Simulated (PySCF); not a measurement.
Species: ortho-As2B10H10, charge 0, multiplicity 1, gas phase. Level: ωB97X-D3(BJ)/def2-SVPD // PBE0-D3(BJ)/def2-SVP (PySCF).  1 Ha = 27.2114 eV.

```
state (all at the geometry of the parent)  total energy (Ha)
-----------------------------------------  -----------------
parent, N electrons                              -4725.92670
N − 1 electrons                                  -4725.53427
N + 1 electrons                                  -4725.94426
```

The lowest singlet excitation (Tamm–Dancoff, same level and geometry) is 5.96 eV; the HOMO lies at -10.84 eV against the vacuum level. Excitations are Tamm–Dancoff values on a coarser integration grid.

### Question
Work out the vertical ionisation energy, the vertical electron affinity and the fundamental gap. How much is the lowest singlet exciton bound, and how far is −ε(HOMO) from the ionisation energy?

### Answer
IE = E(N − 1) − E(N) = 0.39243 Ha = 10.68 eV. EA = E(N) − E(N + 1) = 0.01756 Ha = 0.48 eV. Both are measured against an electron at rest far away. Fundamental gap IE − EA = 10.20 eV. Exciton binding = fundamental gap − S1 = 10.20 − 5.96 = 4.24 eV for the lone molecule; screening in a film lowers it. IE − (−ε(HOMO)) = 10.68 − 10.84 = -0.16 eV, which is zero for the exact functional.
